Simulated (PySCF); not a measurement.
The same groups moved round the core (quinoline boryl). Isolated molecules, 0 K electronic values unless said otherwise. One relaxed conformer stands for each flexible species; it need not be the lowest. Strings in code marks are SMILES.

The LUMO from two functionals at the same geometries (B3LYP-D3(BJ)/def2-SVP), both in PySCF: PBE-D3(BJ)/def2-TZVP and M06-2X/def2-TZVP. 

```tsv
species	PBE-D3(BJ)/def2-TZVP (eV)
`Bc1ccc2ccccc2n1`	-3.36
`Bc1ccc2cccnc2c1`	-3.25
`Bc1ccc2ncccc2c1`	-3.25
`Bc1cccc2cccnc12`	-3.13
`c12cccnc1cccc2B`	-3.26
`Bc1ccnc2ccccc12`	-3.54
`c1(cc2c(cccc2)nc1)B`	-3.30
```

**Question.** What does M06-2X/def2-TZVP give for each?

**Answer.** 
- `Bc1ccc2ccccc2n1`: -1.74
- `Bc1ccc2cccnc2c1`: -1.64
- `Bc1ccc2ncccc2c1`: -1.63
- `Bc1cccc2cccnc12`: -1.52
- `c12cccnc1cccc2B`: -1.66
- `Bc1ccnc2ccccc12`: -1.90
- `c1(cc2c(cccc2)nc1)B`: -1.71
Over these rows, drawn at random from the members with no instability flagged (it was tested for open shells, ions and some series alone), PBE minus M06-2X: mean -1.61 eV, from -1.64 eV to -1.60 eV.
